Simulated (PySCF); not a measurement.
Rows and methods have been separated. Pair them.

Species: CoMe(CO)4, C5H3CoO4 (singlet state).
Geometry (PBE0-D3(BJ)/def2-SVP, Å), atoms numbered from 1 in this order:
```xyz
13
C5H3CoO4 angstrom
Co     0.0122   -0.0014   -0.4884
C     -0.0008   -0.0157    1.5603
H     -1.0336   -0.0026    1.9340
H      0.5262    0.8664    1.9478
H      0.4987   -0.9193    1.9349
C      0.0220    0.0115   -2.2700
O      0.0258    0.0197   -3.4083
C      1.7860    0.0008   -0.2844
O      2.9095    0.0035   -0.0887
C     -0.8890    1.5246   -0.2878
O     -1.4706    2.4863   -0.0952
C     -0.8879   -1.5306   -0.3074
O     -1.4678   -2.4952   -0.1246
```

The closed-shell ground state was solved 3 times with PySCF (density fitting, gas phase), always in the pcSseg-1 (pcSseg-2 on Co) basis (241 functions), with these functionals: B3LYP, PBE and PBE0.

```tsv
row	total energy (Eh)	HOMO (eV)	LUMO (eV)	dipole (D)
P	-1876.1023	-7.25	-1.27	0.02
Q	-1875.2609	-7.51	-1.00	0.01
R	-1875.3615	-6.25	-2.37	0.33
```

Task: Which functional belongs to which row?

Result: P = B3LYP, Q = PBE0, R = PBE. By rising HOMO–LUMO gap: PBE (GGA) 3.88 eV; B3LYP (global hybrid, 20 % exact exchange) 5.98 eV; PBE0 (global hybrid, 25 % exact exchange) 6.51 eV. Total energies of different functionals aren't bounds to one another; each is stationary for its own functional.

Wall times with 13 atoms in the input: B3LYP/pcSseg-1 Co:pcSseg-2 NMR shielding, 2.8 min; PBE0/pcSseg-1 Co:pcSseg-2 NMR shielding, 4.5 min; PBE/pcSseg-1 Co:pcSseg-2 NMR shielding, 11 min. They ran on one thread of Intel Xeon at 2.5 GHz. Each time covers all that its run computed. The hosts were shared, so the times are rough.
